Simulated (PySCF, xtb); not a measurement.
Positional isomers: silole amino. Gas-phase values, no solvent. One relaxed conformer stands for each flexible species; it need not be the lowest. Strings in code marks are SMILES.

Quantity: electronic energy of isomers of C4H7NSi relative to `N[SiH]1C=CC=C1`, in kcal/mol.

Level 1: B3LYP/6-311+G** // PBE-D3(BJ)/def2-TZVP (PySCF)
Level 2: B3LYP/6-31G* // PBE-D3(BJ)/def2-TZVP (PySCF)
Level 3: BP86/6-31G* // PBE-D3(BJ)/def2-TZVP (PySCF)
Level 4: GFN2-xTB (xtb)

```csv
species,level 2,level 3,level 4
`NC1=CC=C[SiH2]1`,15.4,12.6,4.55
`NC1=C[SiH2]C=C1`,12.0,9.95,2.84
```

Problem. What does level 1 give for each?

Solution. 
- `NC1=CC=C[SiH2]1`: 16.9
- `NC1=C[SiH2]C=C1`: 13.3
